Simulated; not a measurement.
All-electron atom: Fe IV in [Ne] 3s1.75 3p6 3d5.25 (fractional occupations, a model configuration). Calculated with a radial shooting solver on a logarithmic mesh with Libxc functionals: non-relativistic Kohn-Sham, SCAN, spin-polarised, spherical densities, point nucleus; open shells are filled with parallel spins first; meta-GGA in the generalised Kohn-Sham scheme.

Normalised radial functions P(r) = r R(r), r in bohr:

```
   r/bohr * 2p down (the largest magnitude, 2, reaches the edge; | marks zero)
 0.003283 *
 0.004274 *
 0.005566 *
  0.00719 |*
 0.009362 |*
  0.01219 | *
  0.01587 |  *
  0.02067 |    *
  0.02691 |      *
  0.03505 |          *
  0.04563 |                *
  0.05942 |                       *
  0.07676 |                                *
  0.09995 |                                         *
   0.1301 |                                                  *
   0.1695 |                                                      *
   0.2207 |                                                    *
   0.2873 |                                           *
   0.3741 |                              *
   0.4872 |                *
   0.6344 |      *
   0.8195 | *
    1.067 *
    1.389 *
    1.809 *
    2.356 *
    3.068 *
    3.994 *
    5.201 *
    6.773 *
```

2p down: eigenvalue -738.57 eV, 0 radial nodes, <r> = 0.236 bohr, 90 % of the charge inside 0.386 bohr.

Cost: the run behind this needed 0.18 s on one thread (processor not recorded).
